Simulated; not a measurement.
Values are calculated unless marked as measured or tabulated.
Species: Mc. Configuration: [Rn] 5f14 6d10 7s2 7p3 (a chosen configuration; the ground configuration is not known).

Level of theory: scalar-relativistic Kohn-Sham, r2SCAN, spin-unpolarised, spherical densities, finite nucleus; meta-GGA in the generalised Kohn-Sham scheme; Fermi nuclear charge, rms radius 6.1 fm (estimated from 0.836 A^(1/3) + 0.57 fm) (a radial shooting solver on a logarithmic mesh with Libxc functionals).

Energy parts (hartree):
total: -50433.1954
kinetic: 68448.8736
electron-nucleus: -135918.3339
Hartree: 17753.8401
exchange-correlation: -717.5753

Orbitals (lengths in bohr, moments of r in powers of bohr):
orbital,occ.,eigenvalue (hartree),<r^4>
1s,2,-7609.188,5.219e-08
2s,2,-1572.326,6.219e-06
2p,6,-1156.876,8.056e-06
3s,2,-425.1904,0.0002231
3p,6,-314.5980,0.0003486
3d,10,-251.1203,0.0002852
4s,2,-123.6829,0.004143
4p,6,-87.89946,0.006991
4d,10,-63.68368,0.008557
4f,14,-41.75122,0.007660
5s,2,-33.15490,0.05938
5p,6,-21.25272,0.1108
5d,10,-12.31818,0.1860
6s,2,-6.57083,0.9669
5f,14,-4.17802,0.4027
6p,6,-3.22863,2.440
6d,10,-0.82516,9.940
7s,2,-0.70135,34.88
7p,3,-0.15815,253.5

The highest occupied level is 7p at -4.303 eV. The density falls to 0.001 e/bohr^3 at r = 4.92 bohr. Summed over all electrons, <r^2> = 95.65 bohr^2, which gives a Langevin (diamagnetic) susceptibility term of -75.8 x 10^-6 cm^3/mol.

Run time: the calculation behind this took 0.24 s of wall time on one thread (processor not recorded).
